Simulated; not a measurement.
**Energy profile**

The step: CH₄AlCl ([CH3][AlH][Cl]) + CH₄ → C₂H₆AlCl ([CH3][Al]([CH3])[Cl]) + H₂; bonds formed: Al1–C6, H2–H5; bonds broken: Al1–H2, H5–C6 (atoms numbered as in the saddle structure below).

Al1  (-0.321, 0.643, 0.193)
H2  (1.169, 1.166, 0.920)
C3  (-0.245, 0.618, -1.741)
Cl4  (-1.909, 1.460, 1.314)
H5  (0.956, 0.142, 1.116)
C6  (0.285, -1.182, 1.067)
H7  (0.712, 0.225, -2.091)
H8  (-1.039, -0.010, -2.155)
H9  (-0.370, 1.622, -2.156)
H10  (0.681, -1.355, 2.071)
H11  (0.836, -1.797, 0.353)
H12  (-0.757, -1.530, 1.109)
(Å)

Electronic energies by CCSD(T) at an estimated basis limit (MP2 extrapolated from triple and quadruple zeta, plus CCSD(T) − MP2 in triple zeta), on PBE0-D4/def2-TZVP structures; C₂H₈AlCl, singlet; no counterpoise correction. Computed with an electronic-structure code (basis: def2-TZVPP and def2-QZVPP); correlated methods freeze the cores. Extrapolation: Hartree–Fock as exp(−7.88 √X), correlation as X^−2.97.

Q: Give the profile in kcal/mol, counted from the separated reactants. (Judge from chemistry; the value comes from the calculation.)

A: The calculation gives:
| point | kcal/mol |
| --- | --- |
| separated: CH₄AlCl (linked as [CH3][AlH][Cl]; Al1, H2, C3, Cl4, H7, H8, H9; singlet) + CH₄ (H5, C6, H10, H11, H12; singlet) | 0.00 |
| start structure | -2.70 |
| saddle | 34.39 |
| end structure | 3.00 |
| separated: C₂H₆AlCl (linked as [CH3][Al]([CH3])[Cl]; Al1, C3, Cl4, C6, H7, H8, H9, H10, H11, H12; singlet) + H₂ (H2, H5; singlet) | 4.69 |

The T1 diagnostic stays at or below 0.010.

For scale, one of the runs: CCSD(T)/def2-TZVPP, 258 basis functions, launched by `dft run in.yaml --threads 4 --pin off --events-out ev --progress --plain --max-ram 9574MiB`. The run took 120 s on 4 CPU threads of an Arm Neoverse V1 (shared host), with 5.6 GiB of host memory at its peak.
